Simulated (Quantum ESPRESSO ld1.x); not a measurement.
Values are calculated unless marked as measured or tabulated.
Species: the silver ion Ag24+. Configuration: [Ar] 3d5.

Level of theory: scalar-relativistic Kohn-Sham, LDA (Slater exchange, Perdew-Zunger correlation), spin-unpolarised, spherical densities, point nucleus (ld1.x of Quantum ESPRESSO 7.5).

Energy parts (eV):
| part | energy |
|---|---|
| total | -135399.12 |
| kinetic | 140983.75 |
| electron-nucleus | -305035.43 |
| Hartree | 31704.95 |
| exchange-correlation | -3052.38 |

Orbitals (lengths in bohr, moments of r in powers of bohr; <r^-3> diverges for s and p1/2):
orbital  occ.  eigenvalue (eV)  <r^-3>     <r^2>
1s          2         -26244.7       -  0.001311
2s          2         -4656.02       -   0.02129
2p          6         -4278.92    3802   0.01673
3s          2         -1498.37       -    0.1387
3p          6         -1375.01   791.0    0.1357
3d          5         -1194.40   113.4    0.1128
4s          0         -712.995       -    0.5509
4p          0         -665.658   257.0    0.5713

The highest occupied level is 3d at -1194.4 eV. The density falls to 0.001 e/bohr^3 at r = 1.04 bohr.

Timing: the run behind this needed 1.5 s on one thread (processor not recorded).
